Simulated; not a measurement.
Species: Po0.5-. Configuration: [Hg] 6p(up 2.5, down 2) (fractional occupations, a model configuration).

Method: scalar-relativistic Kohn-Sham, PBE, spin-polarised, spherical densities, point nucleus; computed with a radial shooting solver on a logarithmic mesh with Libxc functionals.

Energy parts (hartree):
| part | energy |
|---|---|
| total | -22192.7895 |
| kinetic | 25276.4941 |
| electron-nucleus | -55566.4233 |
| Hartree | 8500.0375 |
| exchange-correlation | -402.8977 |

Orbitals (lengths in bohr, moments of r in powers of bohr; r(max) is where P^2 peaks; r(90%) holds 90 % of the orbital's charge):
orbital,occ.,eigenvalue (hartree),r(max),r(90%)
1s up,1,-3428.229,0.009470,0.0285
1s down,1,-3428.229,0.009470,0.0285
2s up,1,-618.6110,0.05522,0.102
2s down,1,-618.6109,0.05522,0.102
2p up,3,-527.4802,0.04622,0.0974
2p down,3,-527.4801,0.04622,0.0974
3s up,1,-150.0342,0.1558,0.247
3s down,1,-150.0341,0.1558,0.247
3p up,3,-124.0996,0.1565,0.256
3p down,3,-124.0994,0.1565,0.256
3d up,5,-98.50394,0.1275,0.240
3d down,5,-98.50380,0.1275,0.240
4s up,1,-34.79000,0.3495,0.530
4s down,1,-34.78976,0.3495,0.530
4p up,3,-26.29744,0.3697,0.572
4p down,3,-26.29718,0.3697,0.572
4d up,5,-16.72926,0.3748,0.616
4d down,5,-16.72897,0.3748,0.616
4f up,7,-6.22638,0.3346,0.677
4f down,7,-6.22604,0.3346,0.677
5s up,1,-6.18181,0.7529,1.15
5s down,1,-6.18109,0.7529,1.15
5p up,3,-3.76660,0.8395,1.32
5p down,3,-3.76592,0.8395,1.32
5d up,5,-1.08615,0.9975,1.76
5d down,5,-1.08442,0.9973,1.76
6s up,1,-0.49503,1.792,3.03
6s down,1,-0.48623,1.788,3.02
6p up,2.5,-0.09207,2.336,4.52
6p down,2,-0.08220,2.334,4.58

The highest occupied level is 6p down at -2.237 eV. The density falls to 0.001 e/bohr^3 at r = 4.95 bohr. Summed over all electrons, <r^2> = 86.16 bohr^2, which gives a Langevin (diamagnetic) susceptibility term of -68.2 x 10^-6 cm^3/mol. Spin moment in Bohr magnetons: 0.5.

Run time: the calculation behind this took 0.24 s of wall time on one thread (processor not recorded).
